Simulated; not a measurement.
Gas-phase electronic energies from the program, PBE0-D4/def2-TZVP geometries. CCSD(T)/CBS is the MP2 limit (def2-TZVPP, def2-QZVPP) plus CCSD(T) − MP2 in def2-TZVPP, frozen cores. This one scheme is used for every species. Functionals use def2-TZVPP. B3LYP here is the variant with VWN-RPA as its local correlation; programs differ in this. Each species was taken in one conformer, which may not be the lowest.

`BOB[SiH3]` + `OCO` → `OCOB[SiH3]` + `BO`  (ligand exchange at a B–O bond)

`BOB[SiH3]`:

Cartesian coordinates in Å:
```
B -1.724 0.943 -1.263
O -0.866 0.667 -0.236
B 0.138 -0.262 -0.287
Si 1.338 -0.568 1.319
H -1.617 0.349 -2.299
H -2.556 1.780 -1.073
H 0.282 -0.885 -1.307
H 1.246 -1.998 1.732
H 1.006 0.289 2.489
H 2.753 -0.314 0.925
```

`OCO`:

Z-matrix (Å, degrees):
```
C
O 1 1.397
O 1 1.396 2 112.9
H 1 1.095 2 105.2 3 -122.5
H 1 1.095 2 112.0 3 118.6
H 2 0.962 1 107.9 3 -61.7
H 3 0.962 1 107.9 2 -61.7
```

`OCOB[SiH3]`:

```xyz
12

O     0.789    0.124   -1.624
C    -0.399    0.767   -1.324
O    -1.310   -0.085   -0.646
B    -1.008   -0.610    0.562
Si    0.718   -0.292    1.590
H     0.620   -0.553   -2.287
H    -0.141    1.616   -0.689
H    -0.927    1.110   -2.218
H    -1.850   -1.343    1.006
H     1.433    0.969    1.244
H     1.641   -1.434    1.334
H     0.435   -0.270    3.053
```

`BO`:

```xyz
5

B     0.336    0.235    0.092
O    -0.620   -0.688    0.310
H     1.116    0.424    0.980
H     0.387    0.831   -0.950
H    -1.220   -0.802   -0.432
```

| level | ΔE (kJ/mol) |
| --- | --- |
| PBE-D4 | -40.0 |
| r2SCAN-D4 | -37.1 |
| PBE0-D4 | -34.4 |
| B3LYP-D4 | -34.0 |
| PBE0 | -31.1 |
| HF/def2-TZVPP | -13.0 |
| SCS-MP2/def2-TZVPP | -30.4 |
| CCSD/def2-TZVPP | -30.1 |

(1) What does CCSD(T)/CBS give? (Best estimate.)

Largest T1 diagnostic among the species: 0.014.

## Answers

(1) The program gave: -31.5 kJ/mol. The listed levels differ from it by -8.5, -5.6, -2.9, -2.5, 0.4, 18.5, 1.1, 1.4 kJ/mol.

The D4 term adds −6.0 kJ/mol with B3LYP and −3.3 kJ/mol with PBE0; it sums over pairs of atoms, weighted by their polarisabilities, and B3LYP, whose exchange is more repulsive, gets the larger term. In def2-TZVPP, CCSD(T) changes the Hartree–Fock value by −20.8 kJ/mol (the triples alone add −3.7 kJ/mol) and MP2 changes it by −20.5 kJ/mol. From PBE to PBE0 (25 % exact exchange), in def2-TZVPP and without D4, ΔE moves by +5.2 kJ/mol.

CCSD(T)/CBS has its own doubt, a few kJ/mol and more with outer-core shells, so smaller differences from it don't rank the levels.

Wall-clock times of runs on species here (5 to 12 atoms): PBE-D4/def2-TZVPP single point (4 runs), 0.75 to 2.9 s each; B3LYP-D4/def2-TZVPP single point (4 runs), 0.85 to 5 s each; r2SCAN-D4/def2-TZVPP single point (4 runs), 1.5 to 6 s each; MP2/def2-QZVPP single point (2 runs), 20 to 22 s each; PBE0-D4/def2-TZVP relaxation (4 runs), 3.9 to 62 s each; PBE0-D4/def2-TZVP vibrational analysis (3 runs), 13 s to 2.2 min each. They ran on 2 to 4 threads of various AMD EPYC and Arm Neoverse processors (where recorded). Some hosts were shared, so the times are rough. The program was a development build.
